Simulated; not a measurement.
CH5BF2Si can be A, `CB(F)[SiH2]F`, or B, `C[SiH2]B(F)F`.

Program: an electronic-structure code. Geometries: PBE0-D4/def2-TZVP. ΔE: electronic, gas phase. CCSD(T)/CBS is the MP2 limit (def2-TZVPP, def2-QZVPP) plus CCSD(T) − MP2 in def2-TZVPP, frozen cores. Functionals use def2-TZVPP. B3LYP here is the variant with VWN-RPA as its local correlation; programs differ in this. Each species was taken in one conformer, which may not be the lowest.

Which isomer does CCSD(T)/CBS put lower? Give the gap. (Estimate.)

The program gave: B, by 23.5 kJ/mol.

Give E(B) − E(A) in kJ/mol with CCSD/def2-TZVPP, B3LYP, r2SCAN-D4, PBE0-D4, MP2/def2-TZVPP, PBE-D4, HF/def2-TZVPP. (Estimate.)

Computed: CCSD/def2-TZVPP -26.4, B3LYP -23.0, r2SCAN-D4 -26.8, PBE0-D4 -28.8, MP2/def2-TZVPP -26.8, PBE-D4 -29.4, HF/def2-TZVPP -20.7. None reverses the order clearly.

Largest T1 diagnostic: 0.013.

In def2-TZVPP, CCSD(T) changes the Hartree–Fock value by −7.5 kJ/mol (the triples alone add −1.8 kJ/mol) and MP2 changes it by −6.1 kJ/mol.

Wall times of runs on species here (10 atoms): PBE-D4/def2-TZVPP single point (2 runs), 1.4 to 1.7 s each; CCSD(T)/def2-TZVPP single point (2 runs), 70 to 85 s each. They ran on 4 threads of Arm Neoverse V2 or Intel Xeon Platinum 8488C. The hosts were shared, and the program was a development build.
